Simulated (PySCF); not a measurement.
## Unknowns

PySCF 2.14.0 with density-fitted response routines calculation with coordinates at the GFN2-xTB level and NMR shieldings at PBE0/pcSseg-1/GIAO; a single conformation, no solvent model, non-relativistic, fast rotation and ring inversion assumed for equivalent nuclei.

Referencing at the same level of theory: ¹H and ¹³C vs TMS. Splittings of carbon signals by F and P are missing where no couplings were computed. Where no couplings were computed, multiplicities follow the n + 1 count of equivalent neighbours, and m marks all less simple cases (inequivalent or close neighbours, rings, F or P nearby). Shifts are as computed. Against solution values, carbons near 30 ppm lie about +3 ppm off and those near 130 ppm about +5 ppm; carbons on Cl a further +6 ppm. Of 1211 compounds with measured shifts, 218 miss one by over three times the rms of a fit or turn the order of signals round; such compounds aren't used in these exercises. Carbons bonded to Cl come out too deshielded.

(1) C$_{9}$H$_{9}$FO$_{2}$. ¹H NMR (400 MHz, computed): δ 8.39 (d, 1H), 8.12 (m, 1H), 7.77 (m, 1H), 7.53 (m, 1H), 4.46 (q, 2H), 1.55 (t, 3H). ¹³C{¹H} NMR (computed): δ 172.6 (C), 171.3 (C), 137.5 (C), 135.3 (CH), 132.4 (CH), 126.2 (CH), 122.9 (CH), 64.6 (CH2), 16.0 (CH3). Give a structure.

(2) C$_{6}$H$_{7}$ClO$_{2}$. ¹H NMR (500 MHz, computed): δ 6.55 (m, 1H), 6.19 (m, 1H), 6.02 (m, 1H), 5.48 (s, 1H), 4.35 (s, 3H). ¹³C{¹H} NMR (computed): δ 172.3, 171.8, 142.2, 134.2, 107.3, 63.2. What is it?

Results:

(1) SMILES CCOC(=O)c1cccc(F)c1. The formula gives 5 degrees of unsaturation (1 ring in the answer). 9 carbon signals for 9 carbons: no two carbons are equivalent. Carbon types of the structure: 3 × C, 4 × CH, 1 × CH2, 1 × CH3, which accounts for all hydrogens. δC 172.6: aromatic carbon bearing fluorine; σ withdrawal by the attached heteroatom moves it downfield of the ring CH carbons. δC 171.3: ester carbonyl carbon; it is a carbonyl in resonance with an O or N lone pair, the region of acids, esters and amides. δC 135.3, 132.4, 126.2, 122.9: aromatic CH. δC 64.6: sp3 CH2 bonded to O; the inductive effect lowers its shielding.

The shifts were computed for this structure.

(2) `C=C/C(=C/C(=O)Cl)OC`. The formula gives 3 degrees of unsaturation (no ring in the answer). 6 carbon signals for 6 carbons: no two carbons are equivalent. Carbon types of the structure: 2 × C, 2 × CH, 1 × CH2, 1 × CH3, which accounts for all hydrogens. δC 142.2: alkene CH; as expected for a trigonal carbon in a double bond. δC 134.2: terminal =CH2 carbon; an sp2 carbon of a C=C bond. δC 107.3: β carbon of an enol-ether or enamine type C=C; the O or N lone pair pushes π density onto this β carbon and shields it. δC 63.2: methyl carbon bonded to O; pulled downfield by the heteroatom.

This is the structure that produced the data.

Timing: of two timed runs behind this (PBE0/pcSseg-1 NMR shielding; inputs of 16 to 21 atoms), the shorter took 64 s of wall time and the longer 96 s, on one thread (processor not recorded).
